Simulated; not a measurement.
## Ligand exchange: C3H2F6 + C2H6OSn → C3H3F5O + C2H5FSn

Species: C3H2F6 `FC(F)C(F)(F)C(F)F`, singlet; C2H6OSn `C[CH2][Sn][OH]`, singlet; C3H3F5O `OC(F)(C(F)F)C(F)F`, singlet; C2H5FSn `C[CH2][Sn][F]`, singlet. The partners trade F for OH: C–F and Sn–OH bonds give way to C–OH and Sn–F.

Shapes, held fixed at every level: PBE0-D4/def2-TZVP. Flexible molecules stand in one conformer, not always the lowest. Programs: an electronic-structure code. The zero-point and thermal change to 298 K, harmonic and unscaled (PBE0-D4/def2-TZVP), is +2.0 kJ/mol.

```tsv
level	kind	ΔH(298 K) (kJ/mol)	less CCSD(T)/def2-TZVPP
BHLYP-D4/def2-TZVPP	global hybrid	-58.5	-7.4
r2SCAN0-D4/def2-TZVPP	global hybrid	-55.5	-4.4
wB97X-V/def2-TZVPP	range-separated hybrid	-57.9	-6.8
MP2/def2-TZVPP	perturbation theory	-51.6	-0.5
CCSD(T)/def2-SVP	coupled cluster or CI	-64.2	-13.1
CCSD/def2-SVP	coupled cluster or CI	-66.0	-14.9
CCSD(T)/def2-TZVPP	coupled cluster or CI	-51.1	0.0
```

The highest level, CCSD(T)/def2-TZVPP, gives ΔH(298 K) = -51.1 kJ/mol; the levels span -66.0 to -51.1. The column of differences is taken from that level and isn't an error. No measured value is set beside it here. For atoms past krypton def2 sets carry core potentials with scalar relativity. Outer-core shells of Sn are correlated, in sets that cover them unevenly.

Cost: 24 timed runs behind this (inputs of 9 to 12 atoms) needed 2.3 s to 3.5 min of wall time each (median 15 s), on 2 to 5 threads of AMD EPYC 7R13 or Arm Neoverse V1, plus one NVIDIA H100 GPU for 14 of the runs. The hosts and some GPUs were shared, so the times are rough. The program was a development build.
